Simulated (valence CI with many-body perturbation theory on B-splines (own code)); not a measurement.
**Energy levels of Mt XXVIII**

Calculated by relativistic CI+MBPT: four valence electrons over a frozen Dirac-Fock core [Xe] 4f14 5d10, a basis of 8 s, 8 p, 9 d, 9 f, 6 g, 3 h, 2 i functions for each j, with the one-electron correlation potential Σ1 (screened to all orders), the two-electron term Σ2, the three-electron term Σ3, Breit, model QED; selected single and double excitations, second order for the rest, scaled by the run's own slope (own B-spline code, finite nucleus).

The last digits are not significant, and no measured levels were compared; by estimate large intervals hold to a few tenths of a per cent, small ones and those within an open d or f shell to about a per cent. Core correlation moves these levels by up to 19000 cm⁻¹, and in measured spectra 5 to 20 % of such shifts remained as error; rates that hang on mixing are uncertain with them. The start configuration was taken from a lighter ion of the sequence.

Levels 46 to 67 of 67, with energies above the lowest level, (5f5/2^3 6s) J=4. "Leading %" is the weight of the configuration and term that name the level; weights of strongly mixed levels are sums over their largest components and can fall short. In the jj column 3d3/2^4 stands for four electrons in 3d with j = 3/2. Lifetimes count E1, E2, E3, M1 and M2 decay at the calculated energies, and are blank where another channel may lead or the interval is too uncertain; long ones can be off by a factor of two.

```
No.  Configuration  Term  J  E (cm⁻¹)  Leading %      g  Lifetime               Leading jj
 46         5f3 6s   3H°  5     98909         31  1.098   47.2 μs  5f5/2^2 5f7/2 6s (85 %)
 47            5f4    3F  4     99598         18  1.107   33.0 μs     5f5/2^3 5f7/2 (59 %)
 48        5f2 6s2    3F  3    100020         89  1.092   78.2 μs  5f5/2 5f7/2 6s^2 (89 %)
 49         5f3 6s   3G°  3    102490         49  1.038   43.1 μs  5f5/2^2 5f7/2 6s (97 %)
 50            5f4    5D  1    104560         59  1.496   76.0 μs     5f5/2^3 5f7/2 (89 %)
 51            5f4    5I  6    106020         50  0.994    129 μs   5f5/2^2 5f7/2^2 (86 %)
 52         5f3 6s   3D°  1    107340         62  0.791   4.62 μs  5f5/2^2 5f7/2 6s (91 %)
 53         5f3 6s   3I°  5    107980         33  1.056   77.6 μs  5f5/2^2 5f7/2 6s (82 %)
 54         5f3 6s   1D°  2    107980         33  1.001   13.8 μs  5f5/2^2 5f7/2 6s (82 %)
 55        5f2 6s2    1I  6    110740         24  1.071   34.2 μs     5f5/2^3 5f7/2 (46 %)
 56         5f3 6s   3H°  4    113410         44  0.961   26.8 μs  5f5/2^2 5f7/2 6s (88 %)
 57            5f4    5G  4    114570         25  1.129   31.1 μs     5f5/2^3 5f7/2 (54 %)
 58            5f4    5I  7    114720         52  1.049    269 μs   5f5/2^2 5f7/2^2 (86 %)
 59        5f2 6s2    3P  2    115180         23  1.269   15.0 μs  5f5/2 5f7/2 6s^2 (44 %)
 60         5f3 6s   5I°  7    115190         43  1.092    147 μs  5f5/2 5f7/2^2 6s (78 %)
 61            5f4    3M  8    119970         39  1.072    281 μs   5f5/2^2 5f7/2^2 (90 %)
 62            5f4    5G  5    121160         35  1.176   49.1 μs     5f5/2^3 5f7/2 (50 %)
 63         5f3 6s   3I°  6    121530         41  1.015    112 μs  5f5/2 5f7/2^2 6s (90 %)
 64            5f4    3H  4    121580         29  1.006   36.3 μs   5f5/2^2 5f7/2^2 (93 %)
 65            5f4    5D  3    123170         26  1.159   23.3 μs     5f5/2^3 5f7/2 (49 %)
 66            5f4    5F  2    123750         49  1.028   36.6 μs   5f5/2^2 5f7/2^2 (83 %)
 67            5f4    3I  5    124560         25  1.065   53.4 μs   5f5/2^2 5f7/2^2 (82 %)
```

Where two levels of one J and parity lie close, their mixing, g and order are uncertain.

The calculation behind this took 7 min (wall time) on one thread of Intel Xeon at 2.3 GHz. The host was shared with other jobs, which can slow a run.
